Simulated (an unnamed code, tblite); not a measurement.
Removing and adding an electron: W(NMe)Cl4 (CH3Cl4NW). The state is a singlet with charge 0. Geometry: PBE-D4/def2-SVP. The unnamed code, gas phase; energy differences of separate SCF runs; the oxidised species was run as a doublet alone; the reduced species was run as a doublet alone.

Cartesian coordinates in Å:
```
W 1.179 -0.074 0.627
N -0.333 0.023 -0.190
C -1.582 0.100 -0.846
H -2.304 -0.603 -0.377
H -1.990 1.131 -0.774
H -1.470 -0.166 -1.920
Cl 2.579 1.217 -0.721
Cl 2.167 -1.953 -0.341
Cl 0.670 -1.423 2.461
Cl 1.084 1.748 2.081
```

In the def2 sets W takes a core potential; there is no spin–orbit coupling. The xTB rows come from tblite. LC-ωPBE has ω = 0.4 bohr⁻¹. HOMO above LUMO, or a gap near zero within one spin, warns that the state may not be the lowest or that an electron is smeared out.

Estimate orbital energies and vertical ionisation energies and electron affinities at: GFN1-xTB; GFN2-xTB; PBE-D4/def2-TZVP; PBE-D4/def2-TZVPD; PBE0-D4/def2-TZVP; PBE0-D4/def2-TZVPD; LC-ωPBE/def2-TZVP; LC-ωPBE/def2-TZVPD.


| level | −HOMO (eV) | vertical IE (eV) | −LUMO (eV) | vertical EA (eV) | HOMO–LUMO gap (eV) | IE − EA (eV) | remarks |
| --- | --- | --- | --- | --- | --- | --- | --- |
| GFN1-xTB | 12.78 | 14.96 | 10.14 | 7.67 | 2.64 | 7.29 | – |
| GFN2-xTB | 11.68 | 13.89 | 9.75 | 7.44 | 1.93 | 6.44 | – |
| PBE-D4/def2-TZVP | 7.09 | 9.64 | 4.88 | – | 2.21 | – | gap within one spin near zero (+1 doublet) |
| PBE-D4/def2-TZVPD | 7.14 | – | 4.94 | 2.50 | 2.20 | – | HOMO above zero (-1 doublet), restricted SCF unstable in HF (singlet) |
| PBE0-D4/def2-TZVP | 8.43 | 10.19 | 4.30 | – | 4.13 | – | restricted SCF unstable in HF (singlet) |
| PBE0-D4/def2-TZVPD | 8.44 | – | 4.33 | 2.95 | 4.12 | – | restricted SCF unstable in HF (singlet) |
| LC-ωPBE/def2-TZVP | 11.16 | 10.95 | 2.31 | – | 8.85 | – | restricted SCF unstable in HF (singlet) |
| LC-ωPBE/def2-TZVPD | 11.16 | – | 2.33 | 3.39 | 8.83 | – | restricted SCF unstable in HF (singlet) |

Run but left out: HF/def2-SVP, MP2/def2-SVP, CCSD/def2-SVP, CCSD(T)/def2-SVP (singlet: restricted singlet, unstable towards broken spin symmetry).   A HOMO above zero means that the electron is unbound at that level or that self-interaction error raises the level; the energy of removing that electron tells which. Raw xTB energy differences between charge states are shifted by several eV; the methods need an empirical correction for them.

Wall times with 10 atoms in the input: PBE-D4/def2-TZVPD single point in the unnamed code (2 runs), 8.5 to 15 s each on 4 threads; LC-wPBE/def2-TZVPD single point in the unnamed code (2 runs), 12 to 22 s each on 4 threads; PBE-D4/def2-TZVP single point in the unnamed code (2 runs), 5 to 36 s each on 4 threads; PBE0-D4/def2-TZVPD single point in the unnamed code (2 runs), 15 to 30 s each on 4 threads; LC-wPBE/def2-TZVP single point in the unnamed code (2 runs), 7.5 to 44 s each on 4 threads; PBE0-D4/def2-TZVP single point in the unnamed code (2 runs), 14 to 57 s each on 4 threads. They ran on Arm Neoverse V1. The times give a sense of scale, and aren't a controlled comparison. The hosts were shared, and the unnamed code was a development build.
